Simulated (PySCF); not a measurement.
AlCl4, charge -1, singlet, at a GFN2-xTB geometry (such geometries of metal compounds can be far from the true shape).

PySCF was given this input:
```python
from pyscf import gto, scf, solvent

mol = gto.M(
    atom='''
Cl   -1.63833617   -0.40545113   -1.27285185
Al   -0.00000000   -0.00000000   -0.00000000
Cl   -0.03611167    2.03579595    0.56825931
Cl    1.80441398   -0.41493338   -1.02010212
Cl   -0.12996614   -1.21541145    1.72469466
''',
    basis='6-31g',
    charge=-1,
    verbose=4,
)

mf = scf.RHF(mol)
mf = mf.ddCOSMO()
mf.with_solvent.eps = 2.3741
mf.kernel()
```

Task: What does this run give for the total energy, Mulliken (on the basis functions themselves) charges in atom order, HOMO energy?

Result: 
```
Quantity                                                                                                          Result
------------------------------------------------------------------  ----------------------------------------------------
total energy                                                                                               -2080.1531 Eh
Mulliken (on the basis functions themselves) charges in atom order  Cl1 -0.51, Al2 1.02, Cl3 -0.51, Cl4 -0.51, Cl5 -0.51
HOMO energy                                                                                                    -10.33 eV
```
